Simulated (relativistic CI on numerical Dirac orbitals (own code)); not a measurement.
Hs⁹⁰⁺: computed level list

These numbers are calculated, not measured: Dirac-Coulomb-Breit CI, separate exchange-only KLI orbitals for each configuration, QED by a radiative potential, unscaled Slater integrals (own radial code, finite nucleus).

CI space (outside the closed core [Ne]): 3s2 3p6, 3s2 3p5 3d, 3s 3p6 3d, 3s2 3p5 4s, 3s2 3p5 4p, 3s2 3p5 4d, 3s2 3p5 4f, 3s 3p6 4s, 3p6 3d2, 3p5 3d3, 3p5 3d2 4s, 3p5 3d2 4p, 3p5 3d2 4d, 3p5 3d2 4f, 3p6 3d 4s, 3p5 3d 4s2, 3p5 3d 4s 4p, 3p5 3d 4s 4d, 3p5 3d 4s 4f. Double excitations out of closed p, d and f shells are left out; levels of such configurations are missing from the list, as are those of other unlisted configurations, and high levels can miss mixing partners.

| No. | Configuration | Term | J | E (eV) | % | Next component (%) | Landé g | jj configuration (%) |
| --- | --- | --- | --- | --- | --- | --- | --- | --- |
| 1 | 3s2 3p6 | 1S | 0 | 0.00 | 100 |  |  | closed (100) |
| 2 | 3s2 3p5 3d | 3P° | 0 | 392.52 | 100 |  |  | 3p3/2^3 3d3/2 (100) |
| 3 | 3s2 3p5 3d | 3P° | 1 | 413.09 | 59 | 37 3D° | 1.076 | 3p3/2^3 3d3/2 (100) |
| 4 | 3s2 3p5 3d | 3F° | 3 | 414.20 | 54 | 39 1F° | 1.036 | 3p3/2^3 3d3/2 (100) |
| 5 | 3s2 3p5 3d | 3D° | 2 | 422.48 | 53 | 19 1D° | 1.038 | 3p3/2^3 3d3/2 (100) |
| 6 | 3s2 3p5 3d | 3F° | 4 | 850.38 | 100 |  | 1.220 | 3p3/2^3 3d5/2 (100) |
| 7 | 3s2 3p5 3d | 1D° | 2 | 860.61 | 47 | 42 3P° | 1.182 | 3p3/2^3 3d5/2 (100) |
| 8 | 3s2 3p5 3d | 3D° | 3 | 877.98 | 71 | 27 1F° | 1.208 | 3p3/2^3 3d5/2 (100) |
| 9 | 3s2 3p5 3d | 1P° | 1 | 925.53 | 60 | 26 3P° | 1.031 | 3p3/2^3 3d5/2 (99) |
| 10 | 3s2 3p5 3d | 3F° | 2 | 2783.95 | 74 | 20 1D° | 0.732 | 3p1/2 3p3/2^4 3d3/2 (100) |
| 11 | 3s2 3p5 3d | 3D° | 1 | 2847.96 | 48 | 36 1P° | 0.807 | 3p1/2 3p3/2^4 3d3/2 (100) |
| 12 | 3s 3p6 3d | 3D | 1 | 3192.54 | 100 |  | 0.471 | 3s 3d3/2 (100) |
| 13 | 3s 3p6 3d | 3D | 2 | 3205.30 | 64 | 36 1D | 1.071 | 3s 3d3/2 (100) |
| 14 | 3s2 3p5 3d | 3P° | 2 | 3236.71 | 47 | 36 3D° | 1.261 | 3p1/2 3p3/2^4 3d5/2 (100) |
| 15 | 3s2 3p5 3d | 3F° | 3 | 3244.35 | 44 | 34 1F° | 1.079 | 3p1/2 3p3/2^4 3d5/2 (100) |
| 16 | 3s 3p6 3d | 3D | 3 | 3639.86 | 100 |  | 1.302 | 3s 3d5/2 (100) |
| 17 | 3s 3p6 3d | 1D | 2 | 3664.89 | 64 | 36 3D | 1.034 | 3s 3d5/2 (100) |
| 18 | 3s2 3p5 4s | 3P° | 2 | 5367.60 | 100 |  | 1.471 | 3p3/2^3 4s (100) |
| 19 | 3s2 3p5 4s | 1P° | 1 | 5374.71 | 66 | 34 3P° | 1.134 | 3p3/2^3 4s (100) |
| 20 | 3s2 3p5 4p | 3P | 1 | 5523.34 | 50 | 30 3S | 1.473 | 3p3/2^3 4p1/2 (100) |
| 21 | 3s2 3p5 4p | 3D | 2 | 5525.50 | 50 | 33 1D | 1.136 | 3p3/2^3 4p1/2 (100) |
| 22 | 3p6 3d2 | 3F | 2 | 6412.21 | 69 | 27 1D | 0.760 | 3d3/2^2 (100) |
| 23 | 3s2 3p5 4p | 1P | 1 | 6451.07 | 56 | 37 3S | 1.306 | 3p3/2^3 4p3/2 (100) |
| 24 | 3s2 3p5 4p | 3D | 3 | 6451.14 | 100 |  | 1.310 | 3p3/2^3 4p3/2 (100) |
| 25 | 3p6 3d2 | 3P | 0 | 6455.55 | 63 | 37 1S |  | 3d3/2^2 (100) |
| 26 | 3s2 3p5 4p | 3P | 2 | 6461.30 | 67 | 33 1D | 1.310 | 3p3/2^3 4p3/2 (100) |
| 27 | 3s2 3p5 4p | 1S | 0 | 6497.22 | 65 | 35 3P |  | 3p3/2^3 4p3/2 (100) |
| 28 | 3s2 3p5 4d | 3P° | 0 | 6633.14 | 100 |  |  | 3p3/2^3 4d3/2 (100) |
| 29 | 3s2 3p5 4d | 3P° | 1 | 6640.93 | 56 | 38 3D° | 1.066 | 3p3/2^3 4d3/2 (100) |
| 30 | 3s2 3p5 4d | 3F° | 3 | 6640.99 | 53 | 40 1F° | 1.041 | 3p3/2^3 4d3/2 (100) |
| 31 | 3s2 3p5 4d | 3D° | 2 | 6647.77 | 54 | 19 1D° | 1.046 | 3p3/2^3 4d3/2 (100) |
| 32 | 3p5 3d3 | 3D° | 2 | 6811.39 | 28 | 16 3F° | 1.047 | 3p3/2^3 3d3/2^3 (100) |
| 33 | 3s2 3p5 4d | 3F° | 4 | 6819.48 | 100 |  | 1.229 | 3p3/2^3 4d5/2 (100) |
| 34 | 3s2 3p5 4d | 1D° | 2 | 6824.18 | 47 | 42 3P° | 1.192 | 3p3/2^3 4d5/2 (100) |
| 35 | 3p5 3d3 | 3P° | 1 | 6824.43 | 25 | 23 3D° | 1.024 | 3p3/2^3 3d3/2^3 (99) |
| 36 | 3s2 3p5 4d | 1P° | 1 | 6824.58 | 61 | 27 3P° | 1.075 | 3p3/2^3 4d5/2 (100) |
| 37 | 3p5 3d3 | 3F° | 3 | 6826.56 | 26 | 19 3G° | 1.035 | 3p3/2^3 3d3/2^3 (100) |
| 38 | 3p5 3d3 | 3P° | 0 | 6827.90 | 53 | 39 5D° |  | 3p3/2^3 3d3/2^3 (100) |
| 39 | 3s2 3p5 4d | 3D° | 3 | 6829.92 | 71 | 26 1F° | 1.220 | 3p3/2^3 4d5/2 (100) |
| 40 | 3p6 3d2 | 3F | 3 | 6853.81 | 100 |  | 1.054 | 3d3/2 3d5/2 (100) |
| 41 | 3p6 3d2 | 3P | 2 | 6871.50 | 50 | 26 1D | 1.141 | 3d3/2 3d5/2 (100) |
| 42 | 3p6 3d2 | 1G | 4 | 6875.62 | 78 | 22 3F | 1.026 | 3d3/2 3d5/2 (100) |
| 43 | 3p6 3d2 | 3P | 1 | 6882.12 | 100 |  | 1.474 | 3d3/2 3d5/2 (100) |
| 44 | 3s2 3p5 4f | 3D | 1 | 6959.85 | 100 |  | 0.496 | 3p3/2^3 4f5/2 (100) |
| 45 | 3s2 3p5 4f | 3G | 4 | 6969.48 | 54 | 42 1G | 1.015 | 3p3/2^3 4f5/2 (100) |
| 46 | 3s2 3p5 4f | 3D | 2 | 6973.34 | 52 | 45 3F | 0.921 | 3p3/2^3 4f5/2 (98) |
| 47 | 3s2 3p5 4f | 3F | 3 | 6978.39 | 51 | 23 3G | 0.979 | 3p3/2^3 4f5/2 (100) |
| 48 | 3s2 3p5 4f | 3G | 5 | 7036.32 | 100 |  | 1.180 | 3p3/2^3 4f7/2 (100) |
| 49 | 3s2 3p5 4f | 1F | 3 | 7045.44 | 44 | 41 3D | 1.125 | 3p3/2^3 4f7/2 (100) |
| 50 | 3s2 3p5 4f | 3F | 4 | 7053.07 | 71 | 25 1G | 1.162 | 3p3/2^3 4f7/2 (100) |
| 51 | 3s2 3p5 4f | 1D | 2 | 7058.86 | 63 | 26 3D | 1.001 | 3p3/2^3 4f7/2 (98) |
| 52 | 3p5 3d3 | 5F° | 3 | 7236.43 | 37 | 23 3D° | 1.226 | 3p3/2^3 3d3/2^2 3d5/2 (100) |
| 53 | 3p5 3d3 | 5G° | 4 | 7244.71 | 33 | 24 3F° | 1.157 | 3p3/2^3 3d3/2^2 3d5/2 (100) |
| 54 | 3p5 3d3 | 3P° | 2 | 7248.53 | 22 | 21 5S° | 1.334 | 3p3/2^3 3d3/2^2 3d5/2 (100) |
| 55 | 3p5 3d3 | 3H° | 6 | 7252.99 | 41 | 27 3I° | 1.075 | 3p3/2^3 3d3/2^2 3d5/2 (100) |
| 56 | 3p5 3d3 | 3G° | 5 | 7255.78 | 35 | 33 3H° | 1.106 | 3p3/2^3 3d3/2^2 3d5/2 (100) |
| 57 | 3p5 3d3 | 5D° | 2 | 7255.96 | 38 | 22 3F° | 1.212 | 3p3/2^3 3d3/2^2 3d5/2 (99) |
| 58 | 3p5 3d3 | 5D° | 1 | 7257.01 | 39 | 34 3D° | 0.980 | 3p3/2^3 3d3/2^2 3d5/2 (100) |
| 59 | 3p5 3d3 | 3H° | 4 | 7259.78 | 26 | 25 3F° | 1.019 | 3p3/2^3 3d3/2^2 3d5/2 (100) |
| 60 | 3p5 3d3 | 3G° | 3 | 7259.79 | 42 | 18 3D° | 1.036 | 3p3/2^3 3d3/2^2 3d5/2 (100) |
| 61 | 3p5 3d3 | 5D° | 0 | 7260.84 | 42 | 39 3P° |  | 3p3/2^3 3d3/2^2 3d5/2 (99) |
| 62 | 3p5 3d3 | 3G° | 4 | 7269.69 | 37 | 25 3F° | 1.070 | 3p3/2^3 3d3/2^2 3d5/2 (100) |
| 63 | 3p5 3d3 | 3D° | 2 | 7274.46 | 34 | 24 5D° | 1.189 | 3p3/2^3 3d3/2^2 3d5/2 (100) |
| 64 | 3p5 3d3 | 3S° | 1 | 7276.77 | 31 | 25 3P° | 1.614 | 3p3/2^3 3d3/2^2 3d5/2 (100) |
| 65 | 3p5 3d3 | 3G° | 3 | 7277.94 | 27 | 25 3F° | 1.094 | 3p3/2^3 3d3/2^2 3d5/2 (99) |
| 66 | 3p5 3d3 | 1H° | 5 | 7281.01 | 33 | 30 3G° | 1.039 | 3p3/2^3 3d3/2^2 3d5/2 (100) |
| 67 | 3p5 3d3 | 3F° | 4 | 7307.02 | 49 | 18 5D° | 1.184 | 3p3/2^3 3d3/2^2 3d5/2 (100) |
| 68 | 3p6 3d2 | 3F | 4 | 7308.32 | 78 | 22 1G | 1.166 | 3d5/2^2 (100) |
| 69 | 3p5 3d3 | 3P° | 2 | 7314.35 | 25 | 23 3D° | 1.121 | 3p3/2^3 3d3/2^2 3d5/2 (100) |
| 70 | 3p6 3d2 | 1D | 2 | 7325.24 | 48 | 45 3P | 1.176 | 3d5/2^2 (100) |

Energies count from the lowest computed level; ° marks odd parity. Filled j subshells are mostly left out of the jj labels.

The mean weight of the leading LS term, summed over parents, in these 70 levels is 59 %, and that of the leading jj configuration (from the same eigenvectors) 100 %, so jj coupling describes them better and the LS labels are nominal.

At this charge energies of transitions that change n are usually good to better than 1 %, and those within a shell (Δn = 0) to a few per cent.

LS names give the leading component of a level, which can be under half, so a name can repeat, a term be missing and a line seem to break the LS rules.

Time and hardware: the run behind this took 2.6 s on one thread of Arm Neoverse N1. The host was shared, so the time is rough.
